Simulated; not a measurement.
[closo-3-(CN)B8H7]2- (CH7B8N²⁻). Charge -2, multiplicity 1. Geometry PBE0-D4/def2-SVPD.

```
atom   x (Å)   y (Å)   z (Å)
  B1   1.362   0.719   0.017
  B2   1.114  -0.620  -0.864
  B3  -1.324  -0.216   0.699
  B4  -1.481   0.691  -0.633
  B5   0.351  -0.574   0.773
  B6   0.104   0.824  -1.281
  B7  -0.205   1.214   0.535
  B8  -0.590  -0.869  -0.836
  C9   0.856  -1.450   1.961
 N10   1.228  -2.105   2.852
 H11   2.376   1.317   0.321
 H12   1.881  -1.365  -1.444
 H13  -2.129  -0.607   1.520
 H14  -2.470   1.200  -1.128
 H15   0.277   1.467  -2.306
 H16  -0.300   2.208   1.238
 H17  -1.048  -1.836  -1.425
```

B3LYP takes the VWN-RPA correlation. A multiply charged anion in the gas phase is held together partly by the finite basis. At LDA (SPW92)/def2-TZVPD, PBE-D4/def2-TZVPD, BLYP-D4/def2-TZVPD, B3LYP-D4/def2-TZVPD and others the highest occupied level of the charge -2 singlet lies above zero (up to 3.61 eV). The electron is either unbound and held by the finite basis, or the level is raised by self-interaction error. Another isomer (singlet) lies 0.13 eV lower at PBE0-D4/def2-TZVPD; other spin states weren't run for this one.

Q: Estimate the orbital energies around the gap (eV) with LDA (SPW92)/def2-TZVPD, PBE-D4/def2-TZVPD, BLYP-D4/def2-TZVPD, B3LYP-D4/def2-TZVPD, PBE0-D4/def2-TZVPD.

A: 
| orbital | LDA (SPW92)/def2-TZVPD | PBE-D4/def2-TZVPD | BLYP-D4/def2-TZVPD | B3LYP-D4/def2-TZVPD | PBE0-D4/def2-TZVPD |
| --- | --- | --- | --- | --- | --- |
| HOMO−5 | 0.61 | 0.71 | 0.81 | -0.33 | -0.52 |
| HOMO−4 | 1.19 | 1.41 | 1.60 | 0.49 | 0.28 |
| HOMO−3 | 1.32 | 1.47 | 1.67 | 0.77 | 0.50 |
| HOMO−2 | 1.74 | 1.92 | 2.09 | 1.11 | 0.90 |
| HOMO−1 | 1.86 | 2.02 | 2.19 | 1.22 | 1.01 |
| HOMO | 3.27 | 3.46 | 3.61 | 2.71 | 2.54 |
| LUMO | 5.55 | 5.51 | 5.54 | 5.72 | 5.87 |
| LUMO+1 | 5.73 | 5.68 | 5.68 | 5.84 | 5.98 |
| LUMO+2 | 5.81 | 5.78 | 5.78 | 5.94 | 6.09 |
| LUMO+3 | 5.82 | 5.78 | 5.79 | 5.96 | 6.11 |
| LUMO+4 | 6.03 | 5.98 | 5.96 | 6.11 | 6.27 |
| LUMO+5 | 6.07 | 6.02 | 6.00 | 6.15 | 6.30 |

Timing: 5 timed runs behind this (inputs of 17 atoms) needed 4.2 to 13 s of wall time each (median 8 s), on 4 threads of Intel Xeon Platinum 8581C. For example: PBE-D4/def2-TZVPD single point, 7.5 s; BLYP-D4/def2-TZVPD single point, 8 s; PBE0-D4/def2-TZVPD single point, 12 s; B3LYP-D4/def2-TZVPD single point, 13 s. Launch command: `dft run in.yaml --threads 4 --pin off --events-out ev --progress --plain --max-ram 4787MiB`. The times give a sense of scale, and aren't a controlled comparison. The hosts were shared, so the times are rough. The program was a development build.
